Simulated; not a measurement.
Reactions of CH3FZn, SMILES `[CH3][Zn][F]`.

Gas-phase electronic energies from the program, PBE0-D4/def2-TZVP geometries. CBS: MP2 limit from def2 TZ/QZ plus the TZ coupled-cluster correction, frozen cores. This one scheme is used for every species. Double bonds are as drawn, so ΔE can hold a change between cis and trans. Functionals use def2-TZVPP. B3LYP here is the variant with VWN-RPA as its local correlation; programs differ in this. Elements past krypton have def2 core potentials. For Br, Te outer-core shells are correlated without core-valence functions, which leaves a few kJ/mol of doubt a bond. Scalar relativity is left out up to krypton. One conformer a species, not always the lowest.

| reaction | B3LYP-D4 (kcal/mol) |
| --- | --- |
| `[CH3][Zn][F]` + dimethylamine → `[CH3][Zn][N](C)C` + H–F | 20.0 |
| `[CH3][Zn][F]` + `O[SiH2][TeH]` → `C[Te][SiH2]O` + `[F][ZnH]` | 7.0 |
| `[CH3][Zn][F]` + `O/C=C(/O)[CH2][AlH2]` → `[CH3][Zn][CH2][AlH2]` + `O/C=C(\O)F` | 28.2 |
| `[CH3][Zn][F]` + H₂ → `[CH3][ZnH]` + H–F | 17.4 |
| `[CH3][Zn][F]` + HBr → `[F][Zn][Br]` + CH₄ | -34.3 |
| `[CH3][Zn][F]` + `C[SiH2]C(F)S` → `[CH3][Zn][CH](F)S` + `C[SiH2]F` | -8.5 |
| `[CH3][Zn][F]` + PH₃ → `[CH3][Zn][PH2]` + H–F | 9.8 |
| `[CH3][Zn][F]` + `BC([SiH3])Cl` → `B[CH](Cl)[Zn][F]` + `C[SiH3]` | -4.6 |
| `[CH3][Zn][F]` + `CC(C)c1cccc(O)c1` → `C[CH](C)[Zn][F]` + `Cc1cccc(O)c1` | 6.4 |
| `[CH3][Zn][F]` + `NBC[SiH2]Cl` → `[CH3][Zn][SiH2]Cl` + `NBCF` | 40.0 |

Question: Give the CCSD(T)/CBS values in the same order. (Best estimate.)

Answer: Computed: 18.7, 7.3, 30.3, 17.6, -36.4, -8.4, 8.2, -5.3, 7.7, 43.8 kcal/mol.

Largest T1 diagnostic: 0.018, for `[F][ZnH]`.

Wall times of runs on species here (2 to 22 atoms): PBE0-D4/def2-TZVPP single point (29 runs), 0.05 to 7.5 s each on 2 to 8 threads, plus one NVIDIA H100 GPU for 2 of the runs; PBE0-D4/def2-TZVP vibrational analysis (25 runs), 0.15 s to 4.4 min each on 2 to 8 threads, plus one NVIDIA H100 GPU for 3 of the runs. They ran on various AMD EPYC, Arm Neoverse and Intel Xeon processors (where recorded). Some hosts and some GPUs were shared, and the program was a development build.
